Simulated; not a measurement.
The numbers below are computed, except where a source is named.
Isoelectronic series with 1 electrons, each ion in its NIST ground configuration. Code: a radial shooting solver on a logarithmic mesh with Libxc functionals. Model: Dirac Kohn-Sham, PBEsol, spin-unpolarised, spherical densities, finite nucleus; Fermi nuclear charge, rms radius of each element as measured or else 0.836 A^(1/3) + 0.57 fm. Total energies (hartree) and orbital eigenvalues (Ry):

[
 {"ion": "H", "configuration": "1s1", "E (hartree)": "-0.44990", "1s1/2": "-0.46539"},
 {"ion": "F8+", "configuration": "1s1", "E (hartree)": "-39.92121", "1s1/2": "-75.47875"},
 {"ion": "Cl16+", "configuration": "1s1", "E (hartree)": "-143.85700", "1s1/2": "-279.3779"},
 {"ion": "Mn24+", "configuration": "1s1", "E (hartree)": "-313.35243", "1s1/2": "-614.3307"},
 {"ion": "As32+", "configuration": "1s1", "E (hartree)": "-550.23700", "1s1/2": "-1083.962"},
 {"ion": "Nb40+", "configuration": "1s1", "E (hartree)": "-857.18119", "1s1/2": "-1693.573"},
 {"ion": "In48+", "configuration": "1s1", "E (hartree)": "-1237.85179", "1s1/2": "-2450.452"},
 {"ion": "La56+", "configuration": "1s1", "E (hartree)": "-1697.1524", "1s1/2": "-3364.348"},
 {"ion": "Tb64+", "configuration": "1s1", "E (hartree)": "-2241.5729", "1s1/2": "-4448.171"},
 {"ion": "Ta72+", "configuration": "1s1", "E (hartree)": "-2879.6824", "1s1/2": "-5718.965"},
 {"ion": "Tl80+", "configuration": "1s1", "E (hartree)": "-3623.0507", "1s1/2": "-7199.741"},
 {"ion": "Ac88+", "configuration": "1s1", "E (hartree)": "-4487.2345", "1s1/2": "-8921.437"},
 {"ion": "Bk96+", "configuration": "1s1", "E (hartree)": "-5494.0785", "1s1/2": "-10927.48"},
 {"ion": "Db104+", "configuration": "1s1", "E (hartree)": "-6674.6258", "1s1/2": "-13279.55"}
]

Run times: 14 timed runs behind this took 0.03 to 0.05 s of wall time each (median 0.03 s), on one thread (processor not recorded).
